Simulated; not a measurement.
The numbers below are computed, except where a source is named.
Neutral palladium, 46 electrons, occupied as [Kr] 4d10 (the NIST ground configuration).

Level of theory: Dirac Kohn-Sham, PBE, spin-unpolarised, spherical densities, finite nucleus; Fermi nuclear charge, rms radius 4.5318 fm (a radial shooting solver on a logarithmic mesh with Libxc functionals).

Energy parts (eV):
part                       energy
total                 -137331.610
kinetic                143436.629
electron-nucleus      -332893.743
Hartree                 56050.479
exchange-correlation    -3924.976

Orbitals (lengths in bohr, moments of r in powers of bohr; r(90%) holds 90 % of the orbital's charge):
1s1/2: occ. 2; eigenvalue (eV) -24151.61; <r^4> 4.883e-06; r(90%) 0.0571; small-component weight 2.83e-02
2s1/2: occ. 2; eigenvalue (eV) -3525.274; <r^4> 0.0008736; r(90%) 0.214; small-component weight 5.91e-03
2p1/2: occ. 2; eigenvalue (eV) -3269.927; <r^4> 0.0005711; r(90%) 0.192; small-component weight 5.92e-03
2p3/2: occ. 4; eigenvalue (eV) -3110.525; <r^4> 0.0006544; r(90%) 0.199; small-component weight 5.69e-03
3s1/2: occ. 2; eigenvalue (eV) -635.5610; <r^4> 0.04161; r(90%) 0.559; small-component weight 1.65e-03
3p1/2: occ. 2; eigenvalue (eV) -534.7694; <r^4> 0.04155; r(90%) 0.560; small-component weight 1.59e-03
3p3/2: occ. 4; eigenvalue (eV) -506.9865; <r^4> 0.04635; r(90%) 0.575; small-component weight 1.53e-03
3d3/2: occ. 4; eigenvalue (eV) -328.5362; <r^4> 0.04303; r(90%) 0.564; small-component weight 1.42e-03
3d5/2: occ. 6; eigenvalue (eV) -322.9969; <r^4> 0.04455; r(90%) 0.569; small-component weight 1.40e-03
4s1/2: occ. 2; eigenvalue (eV) -85.2801; <r^4> 1.571; r(90%) 1.38; small-component weight 4.07e-04
4p1/2: occ. 2; eigenvalue (eV) -54.2243; <r^4> 2.312; r(90%) 1.52; small-component weight 3.50e-04
4p3/2: occ. 4; eigenvalue (eV) -49.7984; <r^4> 2.634; r(90%) 1.57; small-component weight 3.32e-04
4d3/2: occ. 4; eigenvalue (eV) -4.3163; <r^4> 26.23; r(90%) 2.62; small-component weight 1.74e-04
4d5/2: occ. 6; eigenvalue (eV) -3.8814; <r^4> 29.93; r(90%) 2.69; small-component weight 1.68e-04

The highest occupied level is 4d5/2 at -3.881 eV. The electron density at the nucleus is 1.328e+05 e/bohr^3. Summed over all electrons, <r^2> = 45.16 bohr^2, which gives a Langevin (diamagnetic) susceptibility term of -35.8 x 10^-6 cm^3/mol. For comparison, the ionisation energy in NIST's Atomic Spectra Database is 8.337 eV (measured). In exact Kohn-Sham theory the highest level is minus the ionisation energy, but local and semilocal functionals leave it too shallow, through self-interaction and a potential that decays too fast; potentials with the right tail come closer. The density falls to 0.001 e/bohr^3 at r = 4.08 bohr.

The calculation behind this needed 0.12 s of wall time on one thread of Arm Neoverse V2. The host was shared with other jobs, which can slow a run.
